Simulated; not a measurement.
The numbers below are computed, except where a source is named.
Task: Ds, configuration [Rn] 5f14 6d9 7s1 (a chosen configuration; the ground configuration is not known). Level of theory: Dirac Kohn-Sham, PBEsol, spin-unpolarised, spherical densities, finite nucleus; open shells are shared between the two j in proportion to 2j + 1; Fermi nuclear charge, rms radius 6.05 fm (estimated from 0.836 A^(1/3) + 0.57 fm) (a radial shooting solver on a logarithmic mesh with Libxc functionals). Some entries of the table are withheld. Estimate them.

| orbital | occ. | eigenvalue (eV) | r(max) (bohr) | <1/r> (bohr^-1) |
|---|---|---|---|---|
| 1s1/2 | 2 | -182135.8 | 0.005547 | 177.5 |
| 2s1/2 | 2 | -36668.29 | 0.03589 | 47.24 |
| 2p1/2 | 2 | -35713.92 | 0.02368 | 47.79 |
| 2p3/2 | 4 | -25934.69 | 0.03534 | 28.13 |
| 3s1/2 | 2 | -9764.993 | 0.1031 | 16.63 |
| 3p1/2 | 2 | -9295.893 | 0.09385 | (1) |
| 3p3/2 | 4 | -6942.216 | 0.1165 | (2) |
| 3d3/2 | 4 | -6200.791 | 0.08816 | (3) |
| 3d5/2 | 6 | -5789.018 | 0.09375 | (4) |
| 4s1/2 | 2 | -2751.720 | 0.2283 | 7.086 |
| 4p1/2 | 2 | -2522.869 | 0.2225 | 7.011 |
| 4p3/2 | 4 | -1857.498 | 0.2641 | 5.228 |
| 4d3/2 | 4 | -1499.208 | 0.2501 | 5.061 |
| 4d5/2 | 6 | -1389.592 | 0.2609 | 4.772 |
| 4f5/2 | 6 | -918.6477 | 0.2138 | 4.556 |
| 4f7/2 | 8 | -886.6523 | 0.2184 | 4.449 |
| 5s1/2 | 2 | -694.1157 | 0.4560 | 3.267 |
| 5p1/2 | 2 | -592.8441 | 0.4606 | 3.165 |
| 5p3/2 | 4 | -405.1805 | 0.5397 | 2.472 |
| 5d3/2 | 4 | -257.2106 | 0.5597 | 2.266 |
| 5d5/2 | 6 | -230.3615 | 0.5825 | 2.146 |
| 6s1/2 | 2 | -117.1323 | 0.9142 | 1.428 |
| 6p1/2 | 2 | -81.9229 | 0.9641 | 1.313 |
| 5f5/2 | 6 | -57.8793 | 0.6350 | 1.751 |
| 5f7/2 | 8 | -52.5189 | 0.6480 | 1.704 |
| 6p3/2 | 4 | -45.3602 | 1.164 | 1.009 |
| 7s1/2 | 1 | -8.0699 | 2.228 | 0.4832 |
| 6d3/2 | 3.6 | -7.3407 | (5) | 0.7125 |
| 6d5/2 | 5.4 | -4.9235 | (6) | 0.6463 |
| 7p1/2 | 0 | -2.3076 | 2.779 | 0.3544 |

Result: 
(1) 3p1/2 <1/r> (bohr^-1): 16.67
(2) 3p3/2 <1/r> (bohr^-1): 11.43
(3) 3d3/2 <1/r> (bohr^-1): 11.34
(4) 3d5/2 <1/r> (bohr^-1): 10.53
(5) 6d3/2 r(max) (bohr): 1.443
(6) 6d5/2 r(max) (bohr): 1.543

Cost: the calculation behind this needed 0.34 s of wall time on one thread (processor not recorded).
